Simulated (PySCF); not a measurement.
Species: C₈H₂₀BN.
SMILES with atom numbers: `[CH3:1][CH2:2][CH2:3][C@H:4]1[CH2:5][BH2-:6][N+:7]([CH3:8])([CH3:9])[CH2:10]1` (hydrogens: H11, H12, H13 on C1; H14, H15 on C2; H16, H17 on C3; H18 on C4; H19, H20 on C5; H21, H22 on B6; H23, H24, H25 on C8; H26, H27, H28 on C9; H29, H30 on C10)

Computed by this run: PySCF, PBE0-D3(BJ)/def2-SVP geometry optimisation, gas phase; density fitting, grid level 1; the optimiser is geomeTRIC in internal coordinates, started from a GFN2-xTB structure with every atom displaced at random (about 0.01 Å).

Step 0: E = -10768.7883 eV
```
atom  x, y, z in Å  |  force x, y, z in eV/Å
C1      4.7731   -0.3078   -0.8026   -2.912   1.890  -0.402
C2      3.3837   -0.6837   -0.2563    0.378   0.818  -0.680
C3      2.2430    0.1286   -0.9006    1.470  -0.005   0.989
C4      0.9157   -0.2876   -0.3878   -1.930   0.520   0.150
C5      0.6254   -0.0014    1.0886   -0.127  -0.161   0.234
B6     -0.9704    0.3583    1.2438    0.961  -1.188  -0.617
N7     -1.4562    0.2622   -0.3422   -0.599   0.392   0.332
C8     -2.0147   -1.0460   -0.6337   -0.456  -0.078   0.052
C9     -2.4635    1.2823   -0.6524    0.288   0.018  -0.515
C10    -0.2322    0.4681   -1.0966    1.088  -0.463  -0.841
H11     4.9385    0.7696   -0.6149    0.176  -0.152  -0.046
H12     4.8026   -0.4545   -1.8738    0.158  -0.152  -0.675
H13     5.5141   -0.8516   -0.3439    2.232  -1.557   1.249
H14     3.2022   -1.7397   -0.4327   -0.134  -0.622  -0.045
H15     3.3707   -0.5355    0.8259   -0.079   0.017   0.314
H16     2.3036    0.0156   -1.9712    0.027  -0.085  -0.957
H17     2.4208    1.2022   -0.6796   -0.123  -0.117  -0.075
H18     0.7619   -1.3566   -0.5718    0.119  -0.333  -0.149
H19     0.9489   -0.8450    1.7129    0.033  -0.049   0.114
H20     1.2177    0.8629    1.4036    0.254   0.235   0.100
H21    -1.6234   -0.4403    1.8497   -0.449  -0.408   0.314
H22    -1.1655    1.4524    1.5913   -0.320   1.420   0.360
H23    -2.9343   -1.1738   -0.0717   -0.293  -0.072   0.304
H24    -1.3322   -1.8221   -0.3431    0.544  -0.551   0.289
H25    -2.2472   -1.1649   -1.6900   -0.013   0.106  -0.558
H26    -3.3491    1.1490   -0.0439   -0.313  -0.153   0.447
H27    -2.7608    1.1925   -1.7066   -0.020   0.098  -0.162
H28    -2.0508    2.2745   -0.4630    0.074   0.137   0.039
H29     0.0121    1.5295   -1.0860   -0.008   0.440   0.104
H30    -0.3656    0.1804   -2.1670   -0.025   0.055   0.333
```

Step 1: E = -10769.0963 eV
```
atom  x, y, z in Å  |  force x, y, z in eV/Å
C1      4.7669   -0.2830   -0.8025    0.666  -0.536   0.337
C2      3.4037   -0.6785   -0.2706   -0.144  -0.110   0.095
C3      2.2662    0.1088   -0.9013   -0.209  -0.034  -0.152
C4      0.8763   -0.2777   -0.3887    0.291  -0.063  -0.052
C5      0.6177   -0.0131    1.1029    0.012   0.017  -0.016
B6     -0.9658    0.3504    1.2452   -0.154   0.273   0.138
N7     -1.4766    0.2712   -0.3453    0.107  -0.034  -0.040
C8     -2.0259   -1.0631   -0.6256    0.031  -0.086  -0.060
C9     -2.4838    1.2856   -0.6679   -0.068   0.006   0.096
C10    -0.2199    0.4888   -1.1074   -0.090   0.057   0.078
H11     4.9811    0.7775   -0.6150   -0.004   0.136   0.003
H12     4.8440   -0.4526   -1.8887    0.000   0.009   0.000
H13     5.5882   -0.8743   -0.3098   -0.554   0.385  -0.356
H14     3.2300   -1.7593   -0.4400    0.033   0.091   0.005
H15     3.3724   -0.5417    0.8249    0.008   0.002  -0.056
H16     2.3069   -0.0180   -2.0040   -0.005   0.011   0.128
H17     2.4171    1.1873   -0.7148    0.038   0.042   0.011
H18     0.7439   -1.3557   -0.5996   -0.014   0.018  -0.007
H19     0.9390   -0.8675    1.7173    0.001  -0.024   0.001
H20     1.2355    0.8449    1.4210    0.000   0.000   0.008
H21    -1.6731   -0.4365    1.8658    0.003   0.001  -0.003
H22    -1.1868    1.5190    1.5915    0.051  -0.195  -0.071
H23    -2.9471   -1.1983   -0.0483   -0.023   0.003   0.028
H24    -1.3135   -1.8371   -0.3142   -0.026   0.060  -0.012
H25    -2.2417   -1.1711   -1.7021   -0.001  -0.008   0.005
H26    -3.3628    1.1333   -0.0256    0.043   0.021  -0.019
H27    -2.7872    1.2131   -1.7241   -0.003  -0.009  -0.047
H28    -2.0724    2.2809   -0.4644    0.001   0.000   0.008
H29    -0.0016    1.5674   -1.0578   -0.002  -0.001   0.005
H30    -0.3622    0.2169   -2.1662    0.010  -0.029  -0.055
```

**Question.** Estimate the geometry and energy of step 2. (The exact step hangs on the optimiser's Hessian estimate; all steps are aligned on step 1, rigid shifts and turns removed.)

**Answer.** E = -10769.1098 eV, largest force 0.277 eV/Å
```
atom  x, y, z in Å  |  force x, y, z in eV/Å
C1      4.7688   -0.2938   -0.7966    0.208  -0.131   0.128
C2      3.3964   -0.6795   -0.2710   -0.015  -0.006   0.006
C3      2.2647    0.1146   -0.9060   -0.057   0.005  -0.022
C4      0.8806   -0.2723   -0.3923    0.087   0.008  -0.008
C5      0.6196   -0.0084    1.1006   -0.007  -0.007  -0.005
B6     -0.9670    0.3562    1.2462   -0.045   0.085   0.046
N7     -1.4752    0.2705   -0.3455    0.044  -0.026  -0.040
C8     -2.0188   -1.0671   -0.6276   -0.004  -0.017  -0.008
C9     -2.4879    1.2817   -0.6637   -0.018   0.002   0.008
C10    -0.2204    0.4942   -1.1076   -0.060   0.012   0.015
H11     4.9866    0.7702   -0.6088   -0.020   0.002  -0.017
H12     4.8489   -0.4623   -1.8827   -0.014   0.015  -0.008
H13     5.5719   -0.8820   -0.3113   -0.163   0.104  -0.094
H14     3.2194   -1.7568   -0.4413    0.008   0.005  -0.005
H15     3.3621   -0.5421    0.8227    0.005   0.006  -0.006
H16     2.3059   -0.0121   -2.0050    0.002  -0.002   0.018
H17     2.4234    1.1932   -0.7177    0.011  -0.005   0.003
H18     0.7473   -1.3491   -0.6059   -0.010   0.003   0.002
H19     0.9407   -0.8644    1.7140   -0.004  -0.006  -0.003
H20     1.2374    0.8491    1.4202    0.002  -0.003   0.006
H21    -1.6731   -0.4307    1.8678    0.003  -0.003   0.000
H22    -1.1865    1.5183    1.5869    0.026  -0.052  -0.030
H23    -2.9380   -1.2070   -0.0466    0.003   0.001   0.004
H24    -1.3003   -1.8331   -0.3165   -0.001   0.002   0.001
H25    -2.2358   -1.1781   -1.7034    0.002   0.008   0.005
H26    -3.3635    1.1271   -0.0196    0.005   0.001   0.005
H27    -2.7928    1.2094   -1.7209    0.000   0.002   0.001
H28    -2.0789    2.2777   -0.4588    0.001   0.001  -0.002
H29    -0.0060    1.5734   -1.0566    0.003  -0.004   0.003
H30    -0.3609    0.2211   -2.1683    0.006   0.000   0.000
```

The energy changes by -0.0136 eV. The first-order estimate −F·Δx gives -0.0219 eV and the mean of the old and new forces, exact on a quadratic surface, -0.0138 eV. The step makes an angle of 71° with the force vector and moves no atom by more than 0.018 Å.

What follows is the cost of the whole optimisation. The run took 2.5 min of wall time on an Arm Neoverse V2 with one thread, no GPU, shared host, and the process peaked at 1.0 GiB of memory.
